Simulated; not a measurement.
Results of a calculation; reference values are marked as such.
Species: Db V. Configuration: [Rn] 5f14 6d1 (the NIST ground configuration).

Level of theory: scalar-relativistic Kohn-Sham, LDA (Slater exchange, Perdew-Wang correlation), spin-polarised, spherical densities, finite nucleus; open shells are filled with parallel spins first (spin-orbit coupling, left out, can overturn this in heavy ions); Fermi nuclear charge, rms radius 5.96 fm (estimated from 0.836 A^(1/3) + 0.57 fm) (a radial shooting solver on a logarithmic mesh with Libxc functionals).

Energy parts (eV):
total: -1072851.41
kinetic: 1349759.55
electron-nucleus: -2793102.64
Hartree: 386374.79
exchange-correlation: -15883.11

Orbitals (lengths in bohr, moments of r in powers of bohr):
orbital  occ.  eigenvalue (eV)   <1/r>
1s up       1        -161553.4   159.5
1s down     1        -161553.4   159.5
2s up       1        -31917.42   37.70
2s down     1        -31917.39   37.70
2p up       3        -25038.15   28.72
2p down     3        -25038.12   28.72
3s up       1        -8418.432   13.65
3s down     1        -8418.423   13.65
3p up       3        -6562.862   11.19
3p down     3        -6562.853   11.19
3d up       5        -5273.770   10.19
3d down     5        -5273.754   10.19
4s up       1        -2336.469   5.988
4s down     1        -2336.449   5.988
4p up       3        -1733.970   5.036
4p down     3        -1733.950   5.036
4d up       5        -1243.018   4.530
4d down     5        -1242.996   4.530
4f up       7        -762.5242   4.186
4f down     7        -762.5034   4.186
5s up       1        -590.9806   2.809
5s down     1        -590.9372   2.809
5p up       3        -393.9144   2.349
5p down     3        -393.8746   2.349
5d up       5        -221.1902   1.984
5d down     5        -221.1440   1.985
5f up       7         -63.5648   1.471
5f down     7         -63.4161   1.474
6s up       1        -124.0830   1.211
6s down     1        -123.8113   1.214
6p up       3         -76.5600  0.9358
6p down     3         -76.0516  0.9391
6d up       1         -38.8455  0.6455
6d down     0         -38.0746  0.6474

The highest occupied level is 6d up at -38.846 eV. Spin moment in Bohr magnetons: 1. For comparison, the ionisation energy in NIST's Atomic Spectra Database is 43 eV (theoretical). In exact Kohn-Sham theory the highest level is minus the ionisation energy, but local and semilocal functionals leave it too shallow, through self-interaction and a potential that decays too fast; potentials with the right tail come closer. The electron density at the nucleus is 2.126e+07 e/bohr^3 (large components only). The density falls to 0.001 e/bohr^3 at r = 3.25 bohr.

The calculation behind this needed 0.4 s of wall time on one thread (processor not recorded).
